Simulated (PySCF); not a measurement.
Run record: excited-state job, `CC([SiH3])([SiH3])B(O)O`.

Computed with TDDFT CAM-B3LYP/def2-SVPD, vertical, gas phase, core orbitals frozen in the response (PySCF 2.14.0, density-fitted response routines). Geometry: GFN2-xTB. The command runs a driver script over a list of jobs; the input below is this job's line of settings and its coordinates in Å.

Command:
```bash
OMP_NUM_THREADS=1 python probes_run.py task.json out
```

Input:
```
{"job": {"kind": "uv", "xc": "CAM-B3LYP", "basis": "def2-SVPD", "nstates": 8, "ntriplets": 3}, "charge": 0, "multiplicity": 1}
C     -0.414103     0.310171     1.578879
C     -0.119681     0.068286     0.090185
Si    -1.498558    -1.021347    -0.656843
Si    -0.055520     1.747504    -0.816623
B      1.259865    -0.666455    -0.154982
O      1.617640    -0.929912    -1.437111
O      2.122937    -1.061426     0.823776
H     -1.368020     0.819706     1.710231
H     -0.468530    -0.630732     2.129772
H      0.355530     0.933075     2.039299
H     -1.307760    -1.245655    -2.086175
H     -2.787164    -0.358066    -0.417658
H     -1.526371    -2.313740     0.046731
H     -1.332347     2.439148    -0.591942
H      1.010223     2.571694    -0.224193
H      0.186734     1.592051    -2.246989
H      2.460684    -1.378323    -1.518900
H      1.855682    -0.869660     1.720885
```

Estimate the output.

```
coarse grid: 15504 points
cycle   1  E = -836.5012927246  dE =  6.568e-01  |g| = 8.444e-01  |ddm| = 7.774e+00
cycle   2  E = -836.4604597056  dE =  4.083e-02  |g| = 1.010e+00  |ddm| = 2.360e+00
cycle   3  E = -836.6437148556  dE = -1.833e-01  |g| = 5.749e-02  |ddm| = 1.109e+00
cycle   4  E = -836.6442796466  dE = -5.648e-04  |g| = 3.262e-02  |ddm| = 2.060e-01
cycle   5  E = -836.6445369039  dE = -2.573e-04  |g| = 7.572e-03  |ddm| = 6.626e-02
cycle   6  E = -836.6445530838  dE = -1.618e-05  |g| = 1.083e-03  |ddm| = 2.138e-02
cycle   7  E = -836.6445533916  dE = -3.078e-07  |g| = 5.108e-04  |ddm| = 3.361e-03
final grid: 138984 points
cycle   8  E = -836.7737542186  dE = -3.747e-05  |g| = 3.220e-03  |ddm| = 1.377e-01
cycle   9  E = -836.7737545762  dE = -3.576e-07  |g| = 3.111e-03  |ddm| = 1.995e-02
cycle  10  E = -836.7737568418  dE = -2.266e-06  |g| = 2.422e-04  |ddm| = 5.543e-03
cycle  11  E = -836.7737568537  dE = -1.195e-08  |g| = 1.468e-04  |ddm| = 7.947e-04
cycle  12  E = -836.7737568586  dE = -4.842e-09  |g| = 2.938e-05  |ddm| = 5.067e-04
cycle  13  E = -836.7737568588  dE = -2.126e-10  |g| = 1.144e-05  |ddm| = 8.417e-05
converged SCF energy = -836.7737568588

Static polarisability (au): isotropic 98.125, principal 95.783 98.955 99.637

Singlet excitations
state   eV       nm        f      main configurations
  1   7.4277    166.9   0.00083   H->L 0.85
  2   7.5057    165.2   0.00415   H-1->L 0.86
  3   7.8343    158.3   0.00889   H-1->L+3 0.64, H-1->L+6 0.21
  4   7.8440    158.1   0.03930   H->L+3 0.69, H->L+6 0.23
  5   8.1717    151.7   0.00392   H->L+4 0.30, H->L+5 0.17, H->L+1 0.16
  6   8.2150    150.9   0.00044   H->L+4 0.26, H->L+1 0.17, H-2->L 0.16
  7   8.2408    150.5   0.00005   H-1->L+4 0.52, H-1->L+5 0.31
  8   8.2850    149.6   0.32160   H->L+2 0.55, H->L+4 0.14

Triplet excitations (Tamm-Dancoff, eV): 7.1679 7.2876 7.3436
```

The SCF starts on a coarse grid where the log names one; the energy can jump when the final grid takes over, and dE then counts from the start density on the new grid. H and L stand for HOMO and LUMO; the number after each pair is its weight.

How does the lowest singlet excitation compare with the HOMO–LUMO gap?

HOMO -9.56 eV and LUMO 0.53 eV give a gap of 10.09 eV; S1 at 7.43 eV lies 2.66 eV below it.

Give S1 in cm⁻¹ and kJ/mol.

7.4277 eV × 8065.54 = 59908 cm⁻¹; × 96.485 = 716.7 kJ/mol.

In short: HOMO -9.56 eV, LUMO 0.53 eV; lowest singlet 7.43 eV; lowest triplet 7.17 eV (Tamm–Dancoff); mean polarisability 98.1 au.

The run took 2.0 min on Arm Neoverse N1, one thread, shared host, and the process peaked at 1.1 GiB of memory.

One conformer stands for the species.
Labels such as C1 count atoms from 1, the log's own numbers from 0.
